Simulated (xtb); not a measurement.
C3H12AlN, triplet, from a rough starting geometry (GFN-xTB shapes and energies of metal compounds can be far from the true ones) (a higher spin typed on purpose: for a closed-shell molecule this is an excited state); xtb 6.7.1 with GFN2-xTB.

Here is a job for xtb.
```
$ xtb mol.xyz --gfn 2 --uhf 2 --opt vtight --json

# file mol.xyz
17

Al     0.92172549     1.23238122     1.15396699
H      2.38412757     0.82098839     0.83403057
H      0.31797833     2.59323748     0.49240277
H      0.27782971     0.79038303     2.50282231
C      0.36318636     0.17709277    -1.46510050
N     -0.08152984    -0.07480898    -0.10724967
C     -1.50105040     0.03271983     0.05906451
C      0.27905907    -1.41034655     0.27229410
H     -0.13575056    -0.52802240    -2.15679343
H      1.46359253     0.11683558    -1.51006798
H      0.09392484     1.18078507    -1.73490294
H     -1.76787019    -0.07566142     1.15210681
H     -2.07491088    -0.56035740    -0.60867678
H     -1.71618601     1.18476486    -0.15900457
H     -0.20422722    -2.20960016    -0.29011534
H      1.39885346    -1.51809367     0.24331453
H      0.06081098    -1.63692591     1.39723094
```

Task: Write the output that xtb gives for this input, abridged.

Result: 
```
   ID    Z sym.   atoms
    1   13 Al     1
    2    1 H      2-4, 9-17
    3    6 C      5, 7, 8
    4    7 N      6

           -------------------------------------------------
          |                Calculation Setup                |
           -------------------------------------------------

           -------------------------------------------------
          |                 G F N 2 - x T B                 |
           -------------------------------------------------

          ...................................................
          :                      SETUP                      :
          :.................................................:
          :  # basis functions                  38          :
          :  # atomic orbitals                  37          :
          :  # shells                           23          :
          :  # electrons                        32          :
          :  max. iterations                   250          :
          :  Hamiltonian                  GFN2-xTB          :
          :  restarted?                      false          :
          :  GBSA solvation                  false          :
          :  PC potential                    false          :
          :  electronic temp.          300.0000000     K    :
          :  accuracy                    1.0000000          :
          :  -> integral cutoff          0.2500000E+02      :
          :  -> integral neglect         0.1000000E-07      :
          :  -> SCF convergence          0.1000000E-05 Eh   :
          :  -> wf. convergence          0.1000000E-03 e    :
          :  Broyden damping             0.4000000          :
          :  net charge                          0          :
          :  unpaired electrons                  2          :
          ...................................................

 iter      E             dE          RMSdq      gap      omega  full diag
   1    -16.0401621 -0.160402E+02  0.637E+00    0.74       0.0  T
   2    -16.4102668 -0.370105E+00  0.743E+00    0.15       1.0  T
   3    -16.4354165 -0.251496E-01  0.566E+00    0.09       1.0  T
   4    -16.3761311  0.592853E-01  0.110E+01    0.27       1.0  T
   5    -16.3971753 -0.210442E-01  0.978E+00    0.18       1.0  T
   6    -16.3807975  0.163779E-01  0.960E+00    0.21       1.0  T
   7    -16.4095506 -0.287531E-01  0.658E+00    0.47       1.0  T
   8    -16.4001658  0.938481E-02  0.614E+00    0.22       1.0  T
   9    -16.4141148 -0.139490E-01  0.563E+00    0.15       1.0  T
  10    -16.4513161 -0.372013E-01  0.383E+00    0.08       1.0  T
  11    -16.4009227  0.503934E-01  0.512E+00    0.31       1.0  T
  12    -16.4106359 -0.971313E-02  0.479E+00    0.22       1.0  T
  13    -16.3995034  0.111325E-01  0.533E+00    0.44       1.0  T
  14    -16.4248279 -0.253245E-01  0.486E+00    0.13       1.0  T
  15    -16.4330666 -0.823868E-02  0.439E+00    0.11       1.0  T
  16    -16.4879523 -0.548857E-01  0.959E-01    0.03       1.0  T
  17    -16.4404053  0.475470E-01  0.377E+00    0.11       1.0  T
  18    -16.4862779 -0.458726E-01  0.113E+00    0.03       1.0  T
  19    -16.4759333  0.103446E-01  0.209E+00    0.05       1.0  T
  20    -16.4775032 -0.156992E-02  0.198E+00    0.04       1.0  T
  21    -16.4835873 -0.608412E-02  0.139E+00    0.03       1.0  T
  22    -16.4800497  0.353759E-02  0.169E+00    0.04       1.0  T
  23    -16.4880282 -0.797849E-02  0.542E-01    0.01       1.0  T
  24    -16.4874832  0.544981E-03  0.639E-01    0.02       1.0  T
  25    -16.4885713 -0.108803E-02  0.252E-01    0.01       1.0  T
  26    -16.4886655 -0.942412E-04  0.163E-01    0.01       1.0  T
  27    -16.4887476 -0.820379E-04  0.245E-02    0.01       1.0  T
  28    -16.4887450  0.258068E-05  0.372E-02    0.01       1.0  T
  29    -16.4887437  0.123854E-05  0.403E-02    0.01       1.0  T
  30    -16.4887483 -0.454583E-05  0.141E-02    0.01       1.7  T
  31    -16.4887486 -0.297285E-06  0.101E-02    0.01       2.4  T
[...]
 * total energy  :   -16.3919291 Eh     change       -0.4050584E-04 Eh
 * total energy  :   -16.3919486 Eh     change       -0.1945990E-04 Eh
 * total energy  :   -16.3919750 Eh     change       -0.2644668E-04 Eh
 * total energy  :   -16.3919851 Eh     change       -0.1006130E-04 Eh
 * total energy  :   -16.3920141 Eh     change       -0.2900417E-04 Eh
 * total energy  :   -16.3920271 Eh     change       -0.1296955E-04 Eh
 * total energy  :   -16.3920305 Eh     change       -0.3450566E-05 Eh
 * total energy  :   -16.3920353 Eh     change       -0.4787719E-05 Eh
 * total energy  :   -16.3920372 Eh     change       -0.1871841E-05 Eh
 * total energy  :   -16.3920386 Eh     change       -0.1412986E-05 Eh
 * total energy  :   -16.3920390 Eh     change       -0.3694934E-06 Eh
 * total energy  :   -16.3920390 Eh     change       -0.8007543E-07 Eh
   *** GEOMETRY OPTIMIZATION CONVERGED AFTER 44 ITERATIONS ***
         :: total energy             -16.392039031964 Eh    ::
[...]
        37                          0.8676672              23.6104
      -------------------------------------------------------------
                  HL-Gap            0.1008925 Eh            2.7454 eV
             Fermi-level           -0.2664837 Eh           -7.2514 eV

     #   Z          covCN         q      C6AA      α(0)
     1  13 Al       3.069     0.119    99.138    20.290
     2   1 H        0.859    -0.242    14.672     6.000
     3   1 H        0.681    -0.087     5.553     3.760
     4   1 H        0.799    -0.037     3.851     3.083
     5   6 C        3.755    -0.040    21.345     6.588
     6   7 N        3.399    -0.085    22.895     7.107
     7   6 C        3.731    -0.041    21.405     6.604
     8   6 C        3.736    -0.043    21.437     6.607
     9   1 H        0.924     0.031     2.569     2.507
    10   1 H        0.925     0.068     2.106     2.269
    11   1 H        0.924     0.051     2.309     2.376
    12   1 H        0.925     0.060     2.203     2.321
    13   1 H        0.924     0.034     2.537     2.491
    14   1 H        0.924     0.053     2.284     2.363
    15   1 H        0.924     0.032     2.564     2.504
    16   1 H        0.925     0.069     2.100     2.266
    17   1 H        0.925     0.059     2.213     2.326

 Mol. C6AA /au·bohr⁶  :       2497.833009
 Mol. C8AA /au·bohr⁸  :      71158.388653
 Mol. α(0) /au        :         81.463202

Wiberg/Mayer (AO) data.
largest (>0.10) Wiberg bond orders for each atom

 ---------------------------------------------------------------------------
     #   Z sym  total        # sym  WBO       # sym  WBO       # sym  WBO
 ---------------------------------------------------------------------------
     1  13 Al   2.542 --     2 H    0.880     4 H    0.606     3 H    0.581
                             6 N    0.389
     2   1 H    0.935 --     1 Al   0.880
     3   1 H    0.860 --     1 Al   0.581     4 H    0.238
     4   1 H    0.864 --     1 Al   0.606     3 H    0.238
     5   6 C    3.976 --     6 N    1.007    11 H    0.975     9 H    0.975
                            10 H    0.972
     6   7 N    3.453 --     7 C    1.007     5 C    1.007     8 C    1.006
                             1 Al   0.389
     7   6 C    3.978 --     6 N    1.007    14 H    0.976    13 H    0.975
                            12 H    0.975
     8   6 C    3.974 --     6 N    1.006    17 H    0.978    15 H    0.975
                            16 H    0.973
     9   1 H    0.999 --     5 C    0.975
    10   1 H    0.995 --     5 C    0.972
    11   1 H    0.997 --     5 C    0.975
    12   1 H    0.996 --     7 C    0.975
    13   1 H    0.999 --     7 C    0.975
    14   1 H    0.997 --     7 C    0.976
    15   1 H    0.999 --     8 C    0.975
    16   1 H    0.995 --     8 C    0.973
    17   1 H    0.997 --     8 C    0.978
 ---------------------------------------------------------------------------

Topologies differ in total number of bonds
Writing topology from bond orders to xtbtopo.mol

molecular dipole:
                 x           y           z       tot (Debye)
 q only:       -0.948      -0.591      -0.682
   full:       -1.062      -0.837      -0.801       3.996
molecular quadrupole (traceless):
                xx          xy          yy          xz          yz          zz
 q only:       -2.823      -2.723       1.993      -1.524      -2.434       0.830
  q+dip:       -2.276      -3.093       1.192      -1.611      -2.373       1.084
   full:       -3.240      -0.806       2.052       0.006      -0.329       1.188

optimized geometry written to: xtbopt.xyz

           -------------------------------------------------
          | TOTAL ENERGY              -16.392039031964 Eh   |
          | GRADIENT NORM               0.000049639136 Eh/α |
          | HOMO-LUMO GAP               2.745423928153 eV   |
           -------------------------------------------------

normal termination of xtb
```
